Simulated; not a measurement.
Db, configuration [Rn] 5f14 6d1 7s2 7p2 (not the ground configuration).

Method: scalar-relativistic Kohn-Sham, PBE, spin-polarised, spherical densities, finite nucleus; open shells are filled with parallel spins first (spin-orbit coupling, left out, can overturn this in heavy ions); Fermi nuclear charge, rms radius 5.96 fm (estimated from 0.836 A^(1/3) + 0.57 fm); computed with a radial shooting solver on a logarithmic mesh with Libxc functionals.

Energy parts (eV):
total: -1073435.79
kinetic: 1351048.00
electron-nucleus: -2797950.28
Hartree: 389876.90
exchange-correlation: -16410.40

Orbitals (lengths in bohr, moments of r in powers of bohr; r(max) is where P^2 peaks):
orbital  occ.  eigenvalue (eV)      <r>    r(max)
1s up       1        -161634.8  0.01105  0.006214
1s down     1        -161634.8  0.01105  0.006214
2s up       1        -31905.40  0.04635   0.03880
2s down     1        -31905.38  0.04635   0.03880
2p up       3        -25009.07  0.04520   0.03476
2p down     3        -25009.05  0.04520   0.03476
3s up       1        -8390.608   0.1202    0.1112
3s down     1        -8390.599   0.1202    0.1112
3p up       3        -6530.245   0.1279    0.1176
3p down     3        -6530.236   0.1279    0.1176
3d up       5        -5239.683   0.1173   0.09689
3d down     5        -5239.667   0.1173   0.09689
4s up       1        -2305.112   0.2572    0.2463
4s down     1        -2305.090   0.2572    0.2463
4p up       3        -1701.135   0.2835    0.2703
4p down     3        -1701.114   0.2835    0.2703
4d up       5        -1209.226   0.2927    0.2727
4d down     5        -1209.202   0.2927    0.2727
4f up       7        -728.2171   0.2805    0.2316
4f down     7        -728.1946   0.2805    0.2316
5s up       1        -556.9410   0.5155    0.4962
5s down     1        -556.8890   0.5155    0.4962
5p up       3        -360.2597   0.5895    0.5605
5p down     3        -360.2168   0.5895    0.5605
5d up       5        -187.4960   0.6748    0.6209
5d down     5        -187.4497   0.6747    0.6209
6s up       1         -90.1797    1.109     1.022
6s down     1         -89.8986    1.107     1.021
6p up       3         -43.0485    1.401     1.247
6p down     3         -42.5376    1.396     1.244
5f up       7         -29.7855   0.8969    0.7219
5f down     7         -29.6340   0.8942    0.7216
7s up       1          -9.9628    2.907     2.535
7s down     1          -8.7118    2.884     2.501
6d up       1          -7.5301    2.254     1.753
6d down     0          -6.5603    2.212     1.738
7p up       2          -3.3417    4.231     3.587
7p down     0          -2.0487    4.363     3.620

The highest occupied level is 7p up at -3.342 eV. The configuration is held as typed, so some empty levels lie below it. Spin moment in Bohr magnetons: 3.

The calculation behind this took 0.29 s on one thread (processor not recorded).
